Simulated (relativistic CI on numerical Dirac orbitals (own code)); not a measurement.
Fm3+: 6s photoemission

Computed with this model: Dirac-Coulomb-Breit CI, orbitals from a KLI potential per configuration, QED by a radiative potential, valence Slater integrals scaled by 0.8, multiplet model of photoemission in the sudden approximation; configurations [Rn] 5f11 → [Xe] 4f14 5d10 5f11 6s 6p6; 300 K; Lorentzian 1.4 eV and Gaussian 0.6 eV FWHM. Energies are those of the free ion, without screening or charge transfer. The energies are binding energies and can lie tens of eV above those of solids. Without intra-shell correlation the exchange splitting of an s hole comes out too large, often by half or more. S is read from ⟨S²⟩ = S(S + 1).

Computed curve for free ion, scaled to 100 at the maximum (points under 2 are left out and the grid is thinned):

Energy (eV), Intensity and a bar:
```
     92.0        2.1 
     92.4        2.4 
     92.8        2.7 
     93.0        2.9 
     93.4        3.4 
     93.8        4.1 #
     94.2        5.0 #
     94.4        5.5 #
     94.8        6.9 ##
     95.2        9.0 ##
     95.6       12.1 ###
     95.8       14.3 ####
     96.2       21.0 ######
     96.6       33.1 ##########
     97.0       54.8 #################
     97.4       84.3 ##########################
     97.6       95.6 #############################
     98.0       97.4 ##############################
     98.4       83.7 ##########################
     98.8       70.3 #####################
     99.0       62.4 ###################
     99.4       45.6 ##############
     99.8       35.6 ###########
    100.2       35.2 ##########
    100.4       38.0 ###########
    100.8       43.8 #############
    101.2       40.0 ############
    101.6       28.8 ########
    102.0       20.0 ######
    102.2       17.0 #####
    102.6       12.4 ###
    103.0        8.9 ##
    103.4        6.5 #
    103.6        5.7 #
    104.0        4.4 #
    104.4        3.6 
    104.8        3.0 
    105.0        2.8 
    105.4        2.4 
    105.8        2.0
```

The ground state has S = 1.42, and the centroid lies at 98.77 eV.
